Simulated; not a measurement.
Reactions of ClFH6Si3, SMILES `F[SiH](Cl)[SiH2][SiH3]`.

Isolated molecules relaxed with PBE0-D4/def2-TZVP; ΔE leaves out vibrations. CBS: MP2 limit from def2 TZ/QZ plus the TZ coupled-cluster correction, frozen cores. This one scheme is used for every species. def2 core potentials past Kr. For Ge, Y outer-core shells are correlated without core-valence functions, which leaves a few kJ/mol of doubt a bond. Scalar relativity is left out up to krypton. Each species was taken in one conformer, which may not be the lowest.

```csv
reaction,CCSD(T)/CBS(def2) (kcal/mol)
`F[SiH](Cl)[SiH2][SiH3]` + `[OH][Y]([OH])[F]` → `O[SiH](F)[SiH2][SiH3]` + `[OH][Y]([F])[Cl]`,-15.2
`F[SiH](Cl)[SiH2][SiH3]` + CH₃SH → `CS[SiH](F)Cl` + `[SiH3][SiH3]`,-16.2
`F[SiH](Cl)[SiH2][SiH3]` + CH₄ → `C[SiH2][SiH](F)Cl` + SiH₄,3.3
`F[SiH](Cl)[SiH2][SiH3]` → `F[Si]Cl` + `[SiH3][SiH3]`,?
`F[SiH](Cl)[SiH2][SiH3]` + `CS[SiH2][GeH3]` → `CS[SiH](F)Cl` + `[SiH3][SiH2][SiH2][GeH3]`,-6.2
`F[SiH](Cl)[SiH2][SiH3]` → `F[SiH]([SiH3])Cl` + `[SiH2]`,?
`F[SiH](Cl)[SiH2][SiH3]` + `[SH][GeH3]` → `F[SiH](Cl)[S][GeH3]` + `[SiH3][SiH3]`,-17.9
`F[SiH](Cl)[SiH2][SiH3]` + `CSS` → `CSS[SiH2][SiH3]` + `F[SiH2]Cl`,-14.6
`F[SiH](Cl)[SiH2][SiH3]` + `CCO` → `CCO[SiH3]` + `F[SiH]([SiH3])Cl`,?
`F[SiH](Cl)[SiH2][SiH3]` + H–F → `F[SiH](F)Cl` + `[SiH3][SiH3]`,-36.1
```

Q: Fill in the missing values. (An estimate is asked.)

A: The calculation gave: `F[SiH](Cl)[SiH2][SiH3]` → `F[Si]Cl` + `[SiH3][SiH3]`: +34.7 kcal/mol; `F[SiH](Cl)[SiH2][SiH3]` → `F[SiH]([SiH3])Cl` + `[SiH2]`: +58.4 kcal/mol; `F[SiH](Cl)[SiH2][SiH3]` + `CCO` → `CCO[SiH3]` + `F[SiH]([SiH3])Cl`: -19.1 kcal/mol.

Largest T1 diagnostic: 0.014, for `[OH][Y]([OH])[F]`.

Wall times of runs on species here (2 to 14 atoms): PBE0-D4/def2-TZVP relaxation (24 runs), 0.76 to 82 s each; PBE0-D4/def2-TZVP vibrational analysis (21 runs), 0.9 s to 3 min each. They ran on 2 to 8 threads of various AMD EPYC, Arm Neoverse and Intel Xeon processors (where recorded). Some hosts were shared, and the program was a development build.
